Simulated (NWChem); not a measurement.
|  | SMILES | formula | geometry optimised at |
|---|---|---|---|
| A | [InH3] | InH3 | PBE0/def2-SVP |
| B | N[Te]N | N2H4Te | PBE0/def2-SVP |
| C | [InH2][Cl] | InH2Cl | PBE0/def2-SVP |
| D | [F][InH2] | InH2F | PBE0/def2-SVP |

### Question
Rank by static isotropic polarisability, lowest first, as NWChem gives it at B3LYP/def2-SVPD; def2 core potentials past Kr. Flexible species stand in one conformer each, which need not be the lowest.

### Answer
D (36.8 bohr³), A (42.0 bohr³), C (53.1 bohr³), B (61.1 bohr³)
